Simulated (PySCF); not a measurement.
**Si2GeH8SO**

Si2GeH8SO is a small molecule, neutral, singlet. The structure, one conformer, was relaxed in the gas phase by PBE0-D3(BJ)/def2-SVP. No frequency run checks that it is a minimum.

SMILES: [SiH3]S[SiH2][O][GeH3]

Coordinates in Å:
```
Si1    -1.649   -0.193    0.202
O2     -0.664   -0.380   -1.109
Ge3     0.380    0.697   -2.083
S4     -0.579    0.723    1.829
Si5     1.131   -0.583    1.810
H6     -2.796    0.723   -0.059
H7     -2.123   -1.550    0.585
H8     -0.458    1.194   -3.273
H9      1.555   -0.175   -2.544
H10     0.843    1.864   -1.195
H11     1.836   -0.377    3.107
H12     2.061   -0.246    0.690
H13     0.703   -2.006    1.675
```

Shieldings: GIAO PBE0/pcSseg-1. Shifts are against computed references at the same level: H TMS (σ 31.27 ppm), Si TMS (σ 352.0 ppm). Core levels by delta-SCF with SCAN, pcX-2 on the ionised atom and pcseg-1 elsewhere, spin-free X2C (2p3/2 is the spin-free 2p value less a third of a first-order spin-orbit splitting); from the vacuum level, for chosen atoms.

Question: Give the shieldings and core levels atom by atom.

Answer: 
```
      atoms        bonded to  σ (ppm)  δ (ppm)  core level (eV)
        Si1  1 O + 1 S + 2 H    361.9     -9.9     2p3/2 107.53
         O2      1 Ge + 1 Si    309.9        -        1s 537.50
        Ge3        1 O + 3 H   1422.0        -                -
         S4             2 Si    765.4        -     2p3/2 168.60
        Si5        1 S + 3 H    402.9    -50.9     2p3/2 107.24
         H6             1 Si    25.81     5.46                -
         H7             1 Si    25.81     5.46                -
  H8 H9 H10             1 Ge    26.09     5.18                -
H11 H12 H13             1 Si    26.63     4.63                -
```

Values are those of this one static structure, with the three H of a rotating XH3 group averaged; atoms that internal rotation interchanges would show their mean in an NMR spectrum.

Question: Which of Si1, Si5 holds its core electrons tightest, and by how much against the loosest?

Answer: Si1 (bonded to 1 O + 1 S + 2 H), by 0.29 eV over Si5 (bonded to 1 S + 3 H).

Question: By CAM-B3LYP/def2-SVPD (TDDFT singlets, Tamm-Dancoff triplets, ionisation by delta-SCF), where does absorption start, and what does vertical ionisation take?

Answer: The lowest singlet lies at 6.23 eV (f 0.014), the strongest of the first 6 at 6.45 eV (f 0.024), the lowest triplet at 5.85 eV; vertical ionisation takes 9.49 eV.

Shieldings and excitations lack spin-orbit coupling, which matters at and next to atoms heavier than Zn.

Timing: 3 timed runs behind this (inputs of 13 atoms) took 25 s to 2.5 min of wall time each, on one thread of Arm Neoverse V1. Among them: PBE0/pcSseg-1 NMR shielding, 25 s; TDDFT CAM-B3LYP/def2-SVPD, 2.5 min. The times give a sense of scale, and aren't a controlled comparison. The hosts were shared with other jobs, which can slow a run.
